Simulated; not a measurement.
The cluster Si4C4⁻. Total charge -1; doublet. Geometry r2SCAN-D4/def2-SVPD, basis def2-TZVPD.

```csv
atom,x (Å),y (Å),z (Å)
Si1,-0.2976,-0.6211,0.8325
Si2,1.7216,-5.4051,-0.2584
Si3,0.8734,-2.1382,-0.4404
Si4,-1.3233,5.1732,-0.3150
C5,-0.4447,1.0142,0.2602
C6,-0.7166,2.2560,0.1052
C7,1.1678,-3.8115,-0.1029
C8,-0.9806,3.5325,-0.0813
```

| run | HOMO (eV) | LUMO (eV) |
| --- | --- | --- |
| A | -1.38 | -0.33 |
| B | -1.08 | -0.60 |
| C | -1.30 | -0.50 |
| D | -1.71 | -0.01 |

HSE06 is defined as in plane-wave codes, on full-range PBE exchange. Another isomer (doublet) lies 0.35 eV lower at PBE0-D4/def2-TZVPD; other spin states weren't run for this one.

HOMO and LUMO are taken over both spins.

Task: The runs used HSE06, PBE, PBE0, r2SCAN. Estimate which is which.

Result: A HSE06 (range-separated); B PBE (0 % exact exchange); C r2SCAN (0 % exact exchange); D PBE0 (25 % exact exchange). Exact exchange lowers occupied and raises empty levels; among semilocal functionals meta-GGAs tend to open the gap a little, and such runs are hard to tell apart. The gap grows from 0.48 eV (PBE) to 1.70 eV (PBE0).

Time and hardware: 4 timed runs behind this (inputs of 8 atoms) needed 12 to 98 s of wall time each, on 4 threads of Arm Neoverse V2. Among them: r2SCAN-D4/def2-TZVPD single point, 54 s; PBE0-D4/def2-TZVPD single point, 98 s. Each time covers all that its run computed. The hosts were shared, so the times are rough. The program was a development build.
